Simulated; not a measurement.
`BOC(C)=O`. Charge 0, multiplicity 1.

```xyz
10

B    -1.1067    1.4262   -0.8955
O    -0.2030    0.4123   -0.7663
C     0.3727    0.0871    0.4420
C     0.7727   -1.3500    0.4720
O     0.5442    0.8886    1.3056
H    -1.4368    1.6797   -2.0142
H    -1.5446    1.9724    0.0698
H    -0.1026   -1.9809    0.3039
H     1.2335   -1.5875    1.4272
H     1.4705   -1.5479   -0.3444
```

(1) What are the harmonic wavenumbers in cm⁻¹ at PBE0-D4/def2-TZVP (finite differences of forces, unscaled)? (Estimate.)

(2) Is this a minimum?

(3) Give the ideal-gas thermochemistry at 298.15 K and 1 bar (rigid rotor, harmonic oscillator; point group C1, symmetry number 1).

(4) And at 400, 500, 600, 800 and 1000 K?

(5) Rotational constants (cm⁻¹)?

## Answers

(1) The calculation gave: 91, 118, 262, 319, 423, 608, 636, 810, 997, 1035, 1052, 1069, 1168, 1247, 1324, 1394, 1458, 1465, 1877, 2600, 2705, 3071, 3140, 3192.

(2) Yes, all 24 modes are real.

(3) Zero-point energy 191.8 kJ/mol; H(298) − E = 210.0 kJ/mol; entropy 318.3 J/(mol·K), of which translation 162.2, rotation 105.5, vibration 50.7; G(298) − E = 115.1 kJ/mol. Modes under 100 cm⁻¹ are hindered rotations or soft bends, so the harmonic entropy is rough.

(4) 
```
T (K)  H − E (kJ/mol)  S (J/mol/K)  G − E (kJ/mol)
  400           220.1        347.4            81.2
  500           231.9        373.6            45.1
  600           245.2        397.9             6.5
  800           275.6        441.3           -77.5
 1000           309.6        479.3          -169.7
```

(5) 0.3368, 0.1485, 0.1075.

Wall-clock times of runs on this molecule (10 atoms): PBE0-D4/def2-TZVP relaxation, 22 s; PBE0-D4/def2-TZVP vibrational analysis, 94 s. They ran on 4 threads of Arm Neoverse V1. The hosts were shared with other jobs. The program was a development build.
